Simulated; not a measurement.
Values are calculated unless marked as measured or tabulated.
All-electron atom: Bh6+ in [Rn] 5f14 6d1.

Level of theory: Dirac Kohn-Sham, LB94 model potential, spin-unpolarised, spherical densities, finite nucleus; open shells fill j = l - 1/2 first; Fermi nuclear charge, rms radius 5.97 fm (estimated from 0.836 A^(1/3) + 0.57 fm) (a radial shooting solver on a logarithmic mesh with Libxc functionals).

Energy parts (eV):
part                   energy
kinetic            1551565.15
electron-nucleus  -3076587.69
Hartree             405386.11
(The LB94 potential has no energy functional, so no total or exchange-correlation energy is given.)

Orbitals (lengths in bohr, moments of r in powers of bohr):
| orbital | occ. | eigenvalue (eV) | <r> |
|---|---|---|---|
| 1s1/2 | 2 | -169827.5 | 0.01068 |
| 2s1/2 | 2 | -33838.45 | 0.04386 |
| 2p1/2 | 2 | -32922.28 | 0.03445 |
| 2p3/2 | 4 | -24471.47 | 0.04697 |
| 3s1/2 | 2 | -9006.776 | 0.1155 |
| 3p1/2 | 2 | -8559.294 | 0.1072 |
| 3p3/2 | 4 | -6539.493 | 0.1295 |
| 3d3/2 | 4 | -5827.583 | 0.1106 |
| 3d5/2 | 6 | -5462.948 | 0.1169 |
| 4s1/2 | 2 | -2558.401 | 0.2486 |
| 4p1/2 | 2 | -2342.597 | 0.2444 |
| 4p3/2 | 4 | -1780.285 | 0.2857 |
| 4d3/2 | 4 | -1438.710 | 0.2777 |
| 4d5/2 | 6 | -1343.532 | 0.2890 |
| 4f5/2 | 6 | -894.8290 | 0.2690 |
| 4f7/2 | 8 | -867.2879 | 0.2743 |
| 5s1/2 | 2 | -686.3627 | 0.4955 |
| 5p1/2 | 2 | -592.6386 | 0.5057 |
| 5p3/2 | 4 | -435.9902 | 0.5915 |
| 5d3/2 | 4 | -298.4352 | 0.6338 |
| 5d5/2 | 6 | -275.9552 | 0.6610 |
| 6s1/2 | 2 | -177.6094 | 1.042 |
| 6p1/2 | 2 | -145.9853 | 1.122 |
| 5f5/2 | 6 | -118.4073 | 0.8118 |
| 6p3/2 | 4 | -115.8393 | 1.339 |
| 5f7/2 | 8 | -114.2330 | 0.8321 |
| 6d3/2 | 1 | -78.3668 | 1.641 |
| 6d5/2 | 0 | -75.4016 | 1.707 |

The highest occupied level is 6d3/2 at -78.367 eV. The electron density at the nucleus is 2.249e+07 e/bohr^3. The density falls to 0.001 e/bohr^3 at r = 2.91 bohr. For comparison, the ionisation energy in NIST's Atomic Spectra Database is 74.9 eV (semi-empirical). In exact Kohn-Sham theory the highest level is minus the ionisation energy, but local and semilocal functionals leave it too shallow, through self-interaction and a potential that decays too fast; potentials with the right tail come closer.

Beside tabulated values, note that spin-unpolarised runs miss the spin-polarisation part of the exchange energy of open shells.

Cost: the run behind this took 0.15 s on one thread (processor not recorded).
